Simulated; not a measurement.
`C[N]([SiH3])[ZnH]`, charge 0, multiplicity 1.

Give a relaxed structure at PBE0-D4/def2-TZVP (the Gaussian-basis code of the program). (Estimate.)

Computed: 
```xyz
11

C     0.769   -1.175   -0.430
N     0.187    0.132   -0.159
Si   -1.179    0.214    0.868
Zn    0.846    1.686   -0.864
H     1.115   -1.667    0.489
H     1.633   -1.108   -1.096
H     0.050   -1.852   -0.911
H    -2.351   -0.555    0.349
H    -0.911   -0.306    2.243
H    -1.556    1.655    0.965
H     1.397    2.975   -1.453
```
Point group Cs.
This is one stationary point; other conformers may exist.

Wall-clock time of a run on this molecule: PBE0-D4/def2-TZVP vibrational analysis, 85 s. It ran on 4 threads of Intel Xeon 6985P-C. Shared host; development build.
